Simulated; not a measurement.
Redistribution: AlH(CH3)(OH) + C4H7AlO3 → AlH(OH)2 + C5H9AlO2

Species: AlH(CH3)(OH), singlet; C4H7AlO3 `[CH3][Al-]1([OH])[O]C=CC=[O+]1`, singlet; AlH(OH)2, singlet; C5H9AlO2 `[CH3][Al-]1([CH3])[O]C=CC=[O+]1`, singlet. The partners trade CH3 for OH; both sit on Al, so the bond types are kept.

Shapes, held fixed at every level: PBE0-D4/def2-TZVP. Flexible molecules stand in one conformer, not always the lowest. Programs: an electronic-structure code. Electronic energies: no zero-point or thermal term.

Question: Estimate ΔE of this reaction.

Answer: The highest level, CCSD(T)/CBS estimate, gives ΔE = +2.3 kJ/mol; the levels span +2.3 to +5.4. That is about zero within the method's error. The column of differences is taken from that level and isn't an error. No measured value is set beside it here. The CBS estimate extrapolates MP2 from def2-TZVPP and def2-QZVPP and adds CCSD(T) − MP2 in the triple-zeta set, cores frozen.

```
                level                   kind  ΔE (kJ/mol)  less CCSD(T)/CBS estimate
        HF/def2-TZVPP           Hartree–Fock         +5.0                       +2.7
  B3LYP-D4/def2-TZVPP          global hybrid         +2.6                       +0.3
   PBE0-D4/def2-TZVPP          global hybrid         +3.2                       +0.9
r2SCAN0-D4/def2-TZVPP          global hybrid         +3.7                       +1.4
         MP2/def2-SVP    perturbation theory         +5.4                       +3.1
      CCSD/def2-TZVPP  coupled cluster or CI         +2.7                       +0.4
 CCSD(T)/CBS estimate  coupled cluster or CI         +2.3                        0.0
```

Timing: 23 of the runs behind this (inputs of 6 to 17 atoms) took 0.3 s to 3.4 min of wall time each (median 7 s), on 2 to 4 threads of AMD EPYC 7R13 or Intel Xeon 6975P-C (where recorded), plus one NVIDIA H100 GPU for 11 of the runs. Some hosts and some GPUs were shared with other jobs. The program was a development build.
